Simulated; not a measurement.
Program: an electronic-structure code. Geometries: PBE0-D4/def2-TZVP. ΔE: electronic, gas phase. CBS: MP2 limit from def2 TZ/QZ plus the TZ coupled-cluster correction, frozen cores. Elements past krypton have def2 core potentials. For Sn outer-core shells are correlated without core-valence functions, which leaves a few kJ/mol of doubt a bond. Each species was taken in one conformer, which may not be the lowest.

Reaction (formal exchange of groups at the Sn–Si bond): `O=C[SiH2][SnH2][OH]` + `CCO` → `O[CH2][SnH2][OH]` + `C[SiH2]C=O`

```csv
species,CCSD(T)/CBS(def2) energy (Eh)
`O=C[SiH2][SnH2][OH]`,-695.09243
`CCO`,-154.88256
`O[CH2][SnH2][OH]`,-406.01996
`C[SiH2]C=O`,-443.94476
```

(1) Work out ΔE.

Largest T1 diagnostic among the species: 0.015.

Answers

(1) ΔE = (-406.01996) + (-443.94476) − (-695.09243) − (-154.88256) = 0.01027 Eh = +27.0 kJ/mol.

Wall times of runs on species here: PBE0-D4/def2-TZVP vibrational analysis (3 runs), 63 s to 2.8 min each. They ran on 2 to 4 threads of Arm Neoverse V2 (where recorded). Some shared hosts; development build.
